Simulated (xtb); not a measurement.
xtb input (GFN-FF):

```bash
xtb mol.xyz --gfnff --opt tight --chrg 0 --uhf 0
```
mol.xyz:
```
8

F     -1.74974548    -1.38873259    -0.39268569
Si    -1.17669832     0.06204518     0.02162397
Si     1.17669832    -0.06204518    -0.02162397
F      1.74974548     1.38873259     0.39268569
H     -1.68644877     0.38737274     1.37310899
H     -1.69399757     1.05344095    -0.94880440
H      1.69399757    -1.05344095     0.94880440
H      1.68644877    -0.38737274    -1.37310899
```

End of the output:

```
         :::::::::::::::::::::::::::::::::::::::::::::::::::::
         ::                     SUMMARY                     ::
         :::::::::::::::::::::::::::::::::::::::::::::::::::::
         :: total energy              -0.704100932355 Eh    ::
         :: gradient norm              0.000110817428 Eh/a0 ::
         ::.................................................::
         :: bond energy               -0.693793871328 Eh    ::
         :: angle energy               0.015863357618 Eh    ::
         :: torsion energy             0.000000614626 Eh    ::
         :: repulsion energy           0.035630146442 Eh    ::
         :: electrostat energy        -0.058978430997 Eh    ::
         :: dispersion energy         -0.002983438411 Eh    ::
         :: HB energy                  0.000000000000 Eh    ::
         :: XB energy                  0.000000000000 Eh    ::
         :: bonded atm energy          0.000160689694 Eh    ::
         :: external energy            0.000000000000 Eh    ::
         :: add. restraining           0.000000000000 Eh    ::
         :: total charge              -0.000000000000 e     ::
         :::::::::::::::::::::::::::::::::::::::::::::::::::::

           -------------------------------------------------
          |                Property Printout                |
           -------------------------------------------------

molecular dipole:
                 x           y           z       tot (Debye)
 q only:       -0.000       0.000       0.000       0.000
           -------------------------------------------------
          |                Geometry Summary                 |
           -------------------------------------------------

      molecular mass/u    :       98.1995667
   center of mass at/Å    :       -0.0000004       0.0000002       0.0000000
  moments of inertia/u·Å² :        0.3985779E+02   0.2639348E+03   0.2938250E+03
rotational constants/cm⁻¹ :        0.4229445E+00   0.6387045E-01   0.5737304E-01

 * 7 selected distances

     #   Z          #   Z                                           value/Å
     1   9 F        2  14 Si                                      1.6006480
     2  14 Si       3  14 Si                                      2.3516277 (max)
     3  14 Si       4   9 F                                       1.6006484
     2  14 Si       5   1 H                                       1.4586090
     2  14 Si       6   1 H                                       1.4586090
     3  14 Si       7   1 H                                       1.4586077 (min)
     3  14 Si       8   1 H                                       1.4586077
Note: The following floating-point exceptions are signalling: IEEE_UNDERFLOW_FLAG IEEE_DENORMAL
normal termination of xtb

 * 3 distinct bonds (by element types)

   Z      Z             #   av. dist./Å        max./Å        min./Å
   1 H   14 Si          4     1.4586084     1.4586090     1.4586077
   9 F   14 Si          2     1.6006482     1.6006484     1.6006480
  14 Si  14 Si          1     2.3516277     2.3516277     2.3516277

optimized geometry written to: xtbopt.xyz

           -------------------------------------------------
          | TOTAL ENERGY               -0.704100932355 Eh   |
          | GRADIENT NORM               0.000110817428 Eh/α |
           -------------------------------------------------
########################################################################
[WARNING] Runtime exception occurred
-1- gfnff_setup: Could not read topology file.
########################################################################

------------------------------------------------------------------------
------------------------------------------------------------------------
 total:
 SCF:
 ANC optimizer:
```
